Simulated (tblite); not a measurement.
Parent: `[CH3:1][C:2](=[O:3])[CH2:4][S:5][CH2:6][SiH3:7]` with C1–C2–C4–S5 86°, C2–C4–S5–C6 73°, C4–S5–C6–Si7 -169°, C4H10OSSi.

Structures optimised with GFN2-xTB, isolated species. One conformer each, not checked by frequencies here.

```csv
coordinate of the parent,value
C1–C2,1.504 Å
C2=O3,1.208 Å
C2–C4,1.505 Å
C4–S5,1.838 Å
S5–C6,1.814 Å
C6–Si7,1.906 Å
C1–C2–O3,123.6°
C1–C2–C4,114.6°
O3–C2–C4,121.7°
C2–C4–S5,104.6°
C4–S5–C6,99.9°
S5–C6–Si7,110.4°
```

Task: How does the shared frame change in `[O:1]=[C:2]([SiH3:3])[CH2:4][S:5][CH2:6][SiH3:7]` with O1–C2–C4–S5 128°, C2–C4–S5–C6 -68°, C4–S5–C6–Si7 171°, C3H10OSSi2? Atoms pair as C2 = C2, O3 = O1, C4 = C4, S5 = S5, C6 = C6, Si7 = Si7 (parent first).

Result: 
```csv
parent,relative,value in the relative,change
C2=O3,C2=O1,1.209 Å,+0.001
C2–C4,C2–C4,1.507 Å,+0.002
C4–S5,C4–S5,1.816 Å,-0.022
S5–C6,S5–C6,1.819 Å,+0.005
C6–Si7,C6–Si7,1.906 Å,0.000
O3–C2–C4,O1–C2–C4,121.8°,+0.1
C2–C4–S5,C2–C4–S5,106.6°,+2.0
C4–S5–C6,C4–S5–C6,99.5°,-0.4
S5–C6–Si7,S5–C6–Si7,110.2°,-0.2
```

Of the parent's bonds, C4–S5 changes most (-0.022 Å). Bonds of the relative outside the shared frame: C2–Si3 1.923 Å. Point group C1 → C1.

These are computed values.

Of two timed runs behind this (GFN2-xTB geometry optimisation; inputs of 17 atoms), the shorter took 1.5 s of wall time and the longer 1.9 s, on one thread of Arm Neoverse N1. The hosts were shared with other jobs.
